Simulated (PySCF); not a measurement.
C₆H₆F₅ (charge +1).
Atom-mapped SMILES: `[CH3:1][CH+:2]/[CH:3]=[CH:4]\[C:5]([F:6])([F:7])[C:8]([F:9])([F:10])[F:11]` (hydrogens: H12, H13, H14 on C1; H15 on C2; H16 on C3; H17 on C4)
Bond orders are those of one Lewis drawing.

Method: PBE0-D3(BJ)/def2-SVP geometry optimisation, gas phase in PySCF 2.14.0; density fitting, grid level 1; the optimiser is geomeTRIC in internal coordinates, started from a GFN2-xTB structure.

Geometry at step 1:
```
atom  x, y, z in Å
C1      2.7307    0.4794   -0.2186
C2      1.3414    0.1101   -0.1324
C3      0.8086   -0.7113    0.8807
C4     -0.5147   -1.0418    0.9690
C5     -1.6480   -0.5941    0.0743
F6     -2.5963   -1.5256    0.1206
F7     -1.2240   -0.4580   -1.1940
C8     -2.2584    0.7638    0.5339
F9     -2.6423    0.6514    1.7935
F10    -3.2749    1.0597   -0.2324
F11    -1.3223    1.7061    0.4383
H12     3.3778    0.0753    0.5673
H13     3.1054    0.2059   -1.2293
H14     2.7926    1.5886   -0.2632
H15     0.6672    0.4932   -0.9087
H16     1.4906   -1.1097    1.6382
H17    -0.8422   -1.6780    1.8020
```

**Question.** Give the atomic forces at this geometry.

**Answer.** 
| atom | Fx (eV/Å) | Fy (eV/Å) | Fz (eV/Å) |
| --- | --- | --- | --- |
| C1 | 0.053 | 0.052 | -0.060 |
| C2 | -0.040 | -0.008 | 0.007 |
| C3 | 0.042 | -0.015 | -0.072 |
| C4 | -0.087 | 0.105 | 0.188 |
| C5 | 0.174 | -0.279 | -0.038 |
| F6 | -0.054 | 0.062 | -0.061 |
| F7 | -0.093 | 0.074 | -0.059 |
| C8 | -0.012 | -0.115 | 0.001 |
| F9 | 0.045 | 0.074 | -0.027 |
| F10 | 0.008 | 0.064 | 0.032 |
| F11 | -0.037 | -0.041 | 0.006 |
| H12 | 0.011 | -0.003 | 0.018 |
| H13 | -0.010 | -0.012 | 0.010 |
| H14 | 0.004 | 0.003 | 0.017 |
| H15 | 0.005 | 0.008 | 0.053 |
| H16 | -0.002 | -0.007 | 0.005 |
| H17 | -0.006 | 0.037 | -0.021 |

The largest, 0.33 eV/Å, acts on C5; the rms over all components is 0.069 eV/Å. The forces sum to zero within rounding, as they must for an isolated molecule in no field.

**Question.** Give the force on C5 in Eh/bohr and in nN.

**Answer.** 0.331 eV/Å ÷ 51.422 = 0.00644 Eh/bohr, and 0.331 eV/Å × 1.602 = 0.53 nN.

**Question.** How far is this geometry from the end of the optimisation?

**Answer.** 0.011 eV above it, and 0.067 Å rms away after alignment. The bonds farthest from their final lengths, with half the difference of the two atoms' forces along the bond (positive lengthens):

```csv
bond,now (Å),final (Å),force along bond (eV/Å)
C8–F10,1.307,1.305,0.00
C5–C8,1.558,1.560,+0.11
C8–F9,1.322,1.323,-0.03
C1–C2,1.440,1.442,+0.05
C5–F6,1.330,1.328,-0.04
```

The angle farthest from its final value is C4–C5–C8, 112.2° against 110.1°.

The cost below is that of the whole optimisation. Cost: about 9 min of CPU time on one thread; the machine was shared, so the figure is rough.
